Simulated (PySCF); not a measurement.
Calibrating a computed gas-phase basicity (−ΔG)

Level of theory: ωB97X-D3(BJ)/def2-TZVP single points in PySCF, grid level 2; every species was optimised with PBE0-D3(BJ)/def2-SVP. Thermal corrections: PBE0-D3(BJ)/def2-SVP frequencies, unscaled, ideal gas at 298.15 K and 1 bar, quasi-RRHO entropy.

```
                                              molecule  computed / kJ/mol  measured / kJ/mol
                                   `c1ncncn1` (C3H3N3)                825                820
                         pyrrole, `c1cc[nH]c1` (C4H5N)                859                844
                       propargylamine, `C#CCN` (C3H5N)                863                854
                    cyclopropylamine, `NC1CC1` (C3H7N)                887                870
                                    `CC(C)CN` (C4H11N)                902                891
                      isopropylamine, `CC(C)N` (C3H9N)                903                  ?
N,N-dimethyl-1,3-propanediamine, `CN(C)CCCN` (C5H14N2)                938                975
```

Q: Fit a straight line to the complete rows and predict the measured value of `CC(C)N` (C3H9N).

A: measured = -291.7 + 1.328·computed (6 points, rms 14 kJ/mol, correlation 0.958). At 903 this gives 907 kJ/mol; the measured value is 889 kJ/mol, so the fit is off by 18.

Measured values: NIST Chemistry WebBook, evaluated or the median of agreeing entries.

N,N-dimethyl-1,3-propanediamine: the gap is larger than usual, and may come from another state, site, conformer or species, from the functional or basis, or from an outlying measurement.

Timing: 7 timed runs behind this (inputs of 9 to 21 atoms) took 4.1 to 68 min of wall time each (median 8.3 min), on one thread of various AMD EPYC and Arm Neoverse processors. The hosts were shared, so the times are rough.
